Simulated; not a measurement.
Results of a calculation; reference values are marked as such.
Eu3+, configuration [Xe] 4f6. Level of theory: Dirac Kohn-Sham, PW91, spin-unpolarised, spherical densities, point nucleus; open shells are shared between the two j in proportion to 2j + 1 (a radial shooting solver on a logarithmic mesh with Libxc functionals).

Unscreened Slater integrals over Kohn-Sham orbitals (eV). Large and small components are both included.

\begin{tabular}{lr}
integral & value \\ \hline
F0(4f7/2,4f7/2) & 28.716 \\
F2(4f7/2,4f7/2) & 13.471 \\
F4(4f7/2,4f7/2) & 8.4155 \\
F6(4f7/2,4f7/2) & 6.0438 \\
F0(4f7/2,4f5/2) & 28.883 \\
F2(4f7/2,4f5/2) & 13.555 \\
F4(4f7/2,4f5/2) & 8.4693 \\
G2(4f7/2,4f5/2) & 13.528 \\
G4(4f7/2,4f5/2) & 8.4528 \\
G6(4f7/2,4f5/2) & 6.0712 \\
F0(4f7/2,5p3/2) & 18.480 \\
F2(4f7/2,5p3/2) & 6.4869 \\
G2(4f7/2,5p3/2) & 3.4482 \\
G4(4f7/2,5p3/2) & 2.6562 \\
F0(4f7/2,5p1/2) & 19.297 \\
G4(4f7/2,5p1/2) & 3.0040 \\
F0(4f5/2,4f5/2) & 29.051 \\
F2(4f5/2,4f5/2) & 13.642 \\
F4(4f5/2,4f5/2) & 8.5248 \\
F0(4f5/2,5p3/2) & 18.523 \\
F2(4f5/2,5p3/2) & 6.4463 \\
G2(4f5/2,5p3/2) & 3.3815 \\
G4(4f5/2,5p3/2) & 2.6125 \\
F0(4f5/2,5p1/2) & 19.346 \\
G2(4f5/2,5p1/2) & 3.8760 \\
F0(5p3/2,5p3/2) & 15.489 \\
F2(5p3/2,5p3/2) & 8.3798 \\
F0(5p3/2,5p1/2) & 15.894 \\
G2(5p3/2,5p1/2) & 8.5168 \\
F0(5p1/2,5p1/2) & 16.343 \\
\end{tabular}

Time and hardware: the calculation behind this took 0.21 s of wall time on one thread (processor not recorded).
